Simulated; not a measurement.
Reactions of `B[N](C)[GeH3]`.

Isolated molecules relaxed with PBE0-D4/def2-TZVP; ΔE leaves out vibrations. CBS: MP2 limit from def2 TZ/QZ plus the TZ coupled-cluster correction, frozen cores. This one scheme is used for every species. DFT in def2-TZVPP. B3LYP here is the variant with VWN-RPA as its local correlation; programs differ in this. Open shells (•) are unrestricted, without spin–orbit coupling. For Ge, Se outer-core shells are correlated without core-valence functions, which leaves a few kJ/mol of doubt a bond. Scalar relativity is left out up to krypton. One conformer a species, not always the lowest. Close contacts that the SMILES don't draw, and that count in the energies: S···B 2.13 Å in `BC(C)=S`.

| reaction | CCSD(T)/CBS(def2) (kcal/mol) |
| --- | --- |
| `B[N](C)[GeH3]` → `B[NH][GeH3]` + `[CH2]` (triplet) | 96.8 |
| `B[N](C)[GeH3]` + `NC[SeH]` → `CNC[SeH]` + `B[NH][GeH3]` | -1.0 |
| `B[N](C)[GeH3]` → `[BH2]`• + `C[N][GeH3]`• | 145.7 |
| `B[N](C)[GeH3]` + `OCS` → `BSCO` + `C[NH][GeH3]` | 10.8 |
| `B[N](C)[GeH3]` + `N[CH](F)[GeH3]` → `C[N]([GeH3])BF` + `N[CH2][GeH3]` | ? |
| `B[N](C)[GeH3]` + `CC=S` → `BC(C)=S` + `C[NH][GeH3]` | 28.7 |
| `B[N](C)[GeH3]` → `[BH2][GeH]([CH3])[NH2]` | ? |
| `B[N](C)[GeH3]` + `BNC=C` → `B[N]([GeH3])C=C` + `BNC` | ? |
| `B[N](C)[GeH3]` + `C[SiH2]Cl` → `C[SiH](Cl)[GeH3]` + `BNC` | -3.8 |
| `B[N](C)[GeH3]` + `NC1=C[SiH2]1` → `[GeH3][NH]C1=C[SiH2]1` + `BNC` | -2.9 |

Task: Fill in the missing values. (An estimate is asked.)

Result: The calculation gave: `B[N](C)[GeH3]` + `N[CH](F)[GeH3]` → `C[N]([GeH3])BF` + `N[CH2][GeH3]`: -44.6 kcal/mol; `B[N](C)[GeH3]` → `[BH2][GeH]([CH3])[NH2]`: +23.3 kcal/mol; `B[N](C)[GeH3]` + `BNC=C` → `B[N]([GeH3])C=C` + `BNC`: -0.4 kcal/mol.

Largest T1 diagnostic: 0.019, for `BC(C)=S`.

Wall times of runs on species here (3 to 13 atoms): PBE0-D4/def2-TZVPP single point (23 runs), 0.5 to 9 s each on 2 to 4 threads, plus one NVIDIA H100 GPU for one of the runs; PBE0-D4/def2-TZVP vibrational analysis (20 runs), 1.7 s to 4 min each on 2 to 4 threads, plus one NVIDIA H100 GPU for one of the runs. They ran on various AMD EPYC, Arm Neoverse and Intel Xeon processors (where recorded). Some hosts and some GPUs were shared, and the program was a development build.
